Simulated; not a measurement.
Molecule: fluoride with 4 HF, H₄F₅, net charge -1, singlet state. It need not be the lowest isomer of its formula. 
Coordinates optimised at B3LYP-D3(BJ)/def2-TZVP:
SMILES: F.F.F.F.[F-]
```xyz
9

F      0.0000     0.0000     0.0000
F      1.2178     1.5652     1.5083
H      0.7482     0.9617     0.9267
F     -2.4552     0.3103     0.2884
H     -1.5085     0.1907     0.1772
F      0.6245     0.4715    -2.3654
H      0.3837     0.2897    -1.4533
F      0.6129    -2.3470     0.5687
H      0.3766    -1.4420     0.3494
```
Charge -1, spin multiplicity 1.

Basis-set convergence of Hartree-Fock and CCSD(T) correlation energies (hartree) with the program. Cores are frozen in the correlated levels unless marked. No spin-orbit coupling. No relativistic terms. This anion needs diffuse functions, which these sets lack.

```json
[
 {"basis": "cc-pVDZ", "functions": "-", "E(HF)": "-499.65870", "E(corr, CCSD(T))": "-1.05140"},
 {"basis": "cc-pVTZ", "functions": "206", "E(HF)": "?", "E(corr, CCSD(T))": "?"}
]
```

Task: Some entries are withheld; supply them.

Result: 
- cc-pVTZ, E(HF): -499.84440
- cc-pVTZ, E(corr, CCSD(T)): -1.42007
